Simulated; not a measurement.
Species: Tc+. Configuration: [Kr] 4d5 5s1. Method: scalar-relativistic Kohn-Sham, PBE, spin-polarised, spherical densities, finite nucleus; open shells are filled with parallel spins first (spin-orbit coupling, left out, can overturn this in heavy ions); Fermi nuclear charge, rms radius 4.4112 fm; computed with a radial shooting solver on a logarithmic mesh with Libxc functionals.

Normalised radial functions P(r) = r R(r), r in bohr:

r	3d down	4s down	4p down
0.005069	0.0003	0.1433	0.0098
0.006815	0.0006	0.1744	0.0166
0.00909	0.0014	0.2047	0.0274
0.01222	0.0031	0.2304	0.0453
0.01643	0.0070	0.2410	0.0732
0.02209	0.0156	0.2231	0.1148
0.02946	0.0331	0.1632	0.1709
0.03961	0.0697	0.0467	0.2423
0.05326	0.1405	-0.1205	0.3151
0.07161	0.2686	-0.2979	0.3592
0.09551	0.4723	-0.3984	0.3282
0.1284	0.7739	-0.3218	0.1723
0.1726	1.1371	-0.0142	-0.1125
0.2321	1.4626	0.4026	-0.4250
0.3096	1.6010	0.6208	-0.5593
0.4162	1.4513	0.3711	-0.3385
0.5596	1.0435	-0.3055	0.2184
0.7523	0.5660	-0.9559	0.8055
1.011	0.2169	-1.1219	1.0549
1.349	0.0558	-0.8052	0.8731
1.814	0.0079	-0.3671	0.4888
2.439	0.0006	-0.1045	0.1856
3.279	0.0000	-0.0167	0.0441
4.373	0.0000	-0.0014	0.0061
5.879	0.0000	0.0000	0.0004
7.904	0.0000	0.0000	0.0000
10.63	0.0000	0.0000	0.0000

3d down: eigenvalue -256.50 eV, 0 radial nodes, <r> = 0.399 bohr, 90 % of the charge inside 0.636 bohr. 4s down: eigenvalue -78.608 eV, 3 radial nodes at r = 0.0434, 0.174, 0.496 bohr, <r> = 1.05 bohr, 90 % of the charge inside 1.53 bohr. 4p down: eigenvalue -50.417 eV, 2 radial nodes at r = 0.155, 0.505 bohr, <r> = 1.17 bohr, 90 % of the charge inside 1.73 bohr.

Timing: the run behind this needed 0.26 s of wall time on one thread (processor not recorded).
